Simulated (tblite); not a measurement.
Parent: `[CH3:1][CH:2]([CH3:3])[CH2:4][PH2:5]=[S:6]` with C1–C2–C4–P5 -62°, C2–C4–P5–S6 -46°, C4H11PS.

The geometries are computed with GFN2-xTB (gas phase). One conformer each, not checked by frequencies here.

| coordinate of the parent | value |
| --- | --- |
| C1–C2 | 1.524 Å |
| C2–C3 | 1.526 Å |
| C2–C4 | 1.529 Å |
| C4–P5 | 1.835 Å |
| P5=S6 | 1.923 Å |
| C1–C2–C3 | 111.4° |
| C1–C2–C4 | 110.0° |
| C3–C2–C4 | 110.3° |
| C2–C4–P5 | 110.8° |
| C4–P5–S6 | 117.3° |

Question: How does the shared frame change in `[CH3:1][CH:2]([CH3:3])[CH2:4][P@H:5](=[S:6])[CH2:7][SiH3:8]` with C1–C2–C4–P5 -62°, C2–C4–P5–S6 -44°, C4–P5–C7–Si8 -171°, C5H15PSSi? Atoms pair as C1 = C1, C2 = C2, C3 = C3, C4 = C4, P5 = P5, S6 = S6 (parent first).

Answer: 
```csv
parent,relative,value in the relative,change
C1–C2,C1–C2,1.524 Å,0.000
C2–C3,C2–C3,1.526 Å,0.000
C2–C4,C2–C4,1.528 Å,-0.001
C4–P5,C4–P5,1.841 Å,+0.006
P5=S6,P5=S6,1.930 Å,+0.007
C1–C2–C3,C1–C2–C3,111.2°,-0.2
C1–C2–C4,C1–C2–C4,110.3°,+0.3
C3–C2–C4,C3–C2–C4,110.3°,0.0
C2–C4–P5,C2–C4–P5,111.9°,+1.1
C4–P5–S6,C4–P5–S6,115.3°,-2.0
```

Of the parent's bonds, C4–P5 and P5–S6 change most and about equally (+0.006 to +0.007 Å). Bonds of the relative outside the shared frame: P5–C7 1.822, C7–Si8 1.912 Å. Point group C1 → C1.

Time and hardware: one of the runs behind this, the GFN2-xTB geometry optimisation (23 atoms in its input), needed 1.6 s of wall time on one thread of Arm Neoverse V1, with a peak memory of 0.18 GiB. The host was shared, so the time is rough.
